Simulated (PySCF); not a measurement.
**Ionisation energy of Db⁷⁴⁺ by level of theory**

Db⁷⁴⁺ [Ar] 3d10 4s2 4p1 (2P) → Db⁷⁵⁺ [Ar] 3d10 4s2 (1S), as a difference of total energies. All numbers are calculated (PySCF 2.14, scalar relativity by spin-free X2C-1e, in an even-tempered Gaussian basis (17 s from 14 bohr⁻², ratio 2.5; 14 p from 18 bohr⁻², ratio 2.5; 7 d from 31 bohr⁻², ratio 2.5; 4 f from 81 bohr⁻², ratio 2.7; 4 g from 120 bohr⁻², ratio 2.7)). Correlated levels: outer shells: [Ne] frozen; virtual orbitals above 40 to 60 times the deepest correlated orbital energy dropped. The calculations carry no spin-orbit coupling.

```json
{"method": "UHF", "ionisation energy (eV)": "5901.3"}
{"method": "LDA", "ionisation energy (eV)": "5904.9"}
{"method": "PBE", "ionisation energy (eV)": "5904.5"}
{"method": "PBE0", "ionisation energy (eV)": "5904.0"}
{"method": "r2SCAN", "ionisation energy (eV)": "5903.6"}
{"method": "MN15", "ionisation energy (eV)": "5913.0"}
{"method": "B2PLYP", "ionisation energy (eV)": "5904.0"}
{"method": "MP2 (outer shells)", "ionisation energy (eV)": "5902.4"}
{"method": "SCS-MP2 (outer shells)", "ionisation energy (eV)": "5902.3"}
```

A first-order spin-orbit estimate (lowest level to lowest level, LS coupling) adds 367.5 eV.

Breit and QED terms and the two-electron picture change are absent.

First order in ζ underestimates the shift of j = l − 1/2 levels at high Z.

For comparison: 6380 ± 90 eV (theoretical estimate listed by NIST; NIST Atomic Spectra Database, ionization energies).
